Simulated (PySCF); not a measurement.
AlBrClH2N. Atoms are numbered in the order given.

```xyz
6

Al    -0.4139    -0.6109     0.0000
Cl     1.0148    -2.1404     0.0000
Br     0.2381     1.5343     0.0000
N     -2.1206    -1.0121     0.0000
H     -2.8721    -0.3322     0.0000
H     -2.4890    -1.9565     0.0000
```
Charge 0, spin multiplicity 1.

Geometry: PBE0-D3(BJ)/def2-SVP. The structure was generated by enumeration; whether it is a known compound was not checked. One conformer was computed; it need not be the lowest.

Computed with PBE/def2-TZVP in PySCF.

ESP charges are fitted to the potential on shells at 1.4 to 2.0 van der Waals radii. Atomic charges (e):

```tsv
atom	Löwdin	ESP fit	Mulliken	meta-Löwdin	IAO
Al1	-0.72	0.65	0.53	0.81	0.92
Cl2	0.32	-0.23	-0.22	-0.31	-0.34
Br3	0.30	-0.20	-0.21	-0.28	-0.28
N4	-0.24	-0.94	-0.56	-0.72	-0.87
H5	0.17	0.36	0.24	0.25	0.28
H6	0.17	0.37	0.23	0.25	0.28
```
